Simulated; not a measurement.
Reactions of CH$_{5}$GaO, SMILES `O[CH2][GaH2]`.

Calculated with an electronic-structure code (gas phase, PBE0-D4/def2-TZVP geometries, no zero-point term in ΔE). CCSD(T)/CBS adds triple-zeta CCSD(T) − MP2 to the extrapolated MP2 energy (def2 sets, frozen cores). This one scheme is used for every species. DFT in def2-TZVPP. B3LYP here is the variant with VWN-RPA as its local correlation; programs differ in this. For Ga outer-core shells are correlated without core-valence functions, which leaves a few kJ/mol of doubt a bond. Scalar relativity is left out up to krypton. One conformer a species, not always the lowest.

```tsv
reaction	ωB97X-V (kJ/mol)	B3LYP-D4 (kJ/mol)	ωB97M-V (kJ/mol)	B2PLYP (kJ/mol)
`O[CH2][GaH2]` + `CCCCCC` → `CCCCCCCO` + `[GaH3]`	-4	1	-3	0
`O[CH2][GaH2]` + NH₃ → `[NH2][GaH2]` + CH₃OH	-86	-86	-83	-90
`O[CH2][GaH2]` + disilane → `[SiH3][SiH2][CH2][GaH2]` + H₂O	-119	-121	-125	-121
`O[CH2][GaH2]` + `N=C=O` → `O=C=NCO` + `[GaH3]`	8	9	11	10
```

Q: Give the CCSD(T)/CBS values in the same order. (Estimate.)

A: the program gave: 1, -87, -136, 18 kJ/mol.

Largest T1 diagnostic: 0.018, for `N=C=O`.

Wall-clock times of runs on species here: PBE0-D4/def2-TZVP vibrational analysis (9 runs), 0.8 s to 1.7 min each. They ran on 2 to 4 threads of various AMD EPYC, Arm Neoverse and Intel Xeon processors (where recorded). Some shared hosts; development build.
